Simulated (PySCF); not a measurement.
Work out the structure from these simulated measurements.

Formula: C2H9GaSe.

- 13C NMR: chemical shifts (computed TMS as zero) by class: 22.2 (2 C) ppm [GIAO B3LYP/pcSseg-1 (pcSseg-2 on Ga)]
- Rotational structure: rotational constants A, B, C: 4.443, 1.375, 1.255 GHz [PBE0-D3(BJ)/def2-SVP]
- UV, first state: lowest singlet excitation: 5.65 eV (219 nm, f = 0.002) [TDDFT PBE0/def2-SVPD]
- XPS: C1s 291.5 (×2) eV [ΔSCF SCAN, pcX-2 on the ionised atom, pcseg-1 elsewhere, spin-free X2C]
- NMR, other nuclei: isotropic shieldings of nuclei other than C and H, by class: 1481 (1 Ga), 1704 (1 Se) ppm [GIAO B3LYP/pcSseg-1 (pcSseg-2 on Ga)]
- 1H NMR: chemical shifts (computed TMS as zero) by class: 4.28 (3 H), 1.98 (6 H) ppm [GIAO B3LYP/pcSseg-1 (pcSseg-2 on Ga)]

Gas-phase values; electronic properties from PySCF, density fitting. Levels stand in brackets. Geometry: PBE0-D3(BJ)/def2-SVP; no solvent, vibrations or thermal averaging. The calculation (core ionisation apart) is non-relativistic and has no spin–orbit coupling, an omission that weighs most on gallium and selenium. NMR classes are plain means over equivalent atoms (diastereotopic ones count apart unless rotation or inversion swaps them), as if these changed places fast.

Problem. Propose a structure and show how it fits.

Solution. 2 carbons fall into 1 class: carbon bonded to Se and 3 H (22.2 ppm, 2 C). Hydrogen classes from least to most shielded: 3 H on a gallium bonded to Se and 3 H (4.28 ppm), 6 H on 2 like atoms (carbon bonded to Se and 3 H) (1.98 ppm). The other shieldings belong to: 1481 ppm, gallium bonded to Se and 3 H; 1704 ppm, selenium bonded to 2 C and Ga. The core levels belong to: C1s 291.5 eV, carbon bonded to Se and 3 H. One atom of each topological class was ionised and stands for its class. No core level of Ga or Se was computed. By its constants the optimised geometry is an asymmetric top. Structure: `[H][Ga]([H])([H])<-[Se](C)C` (Ga(SeMe2)H3). The assignments are read from this structure; whether some other isomer fits the data as well wasn't checked. NMR values of atoms bound to Ga and Se lack the spin–orbit term that these neighbours bring.

Cost: 4 timed runs behind this (inputs of 13 atoms) took 27 s to 3.9 min of wall time each, on one thread of Intel Xeon at 2.5 GHz. For example: B3LYP/pcSseg-1 Ga:pcSseg-2 NMR shielding, 59 s; TDDFT PBE0/def2-SVPD, 1.8 min; PBE0-D3(BJ)/def2-SVP geometry optimisation, 3.9 min. The times give a sense of scale, and aren't a controlled comparison. The hosts were shared, so the times are rough.
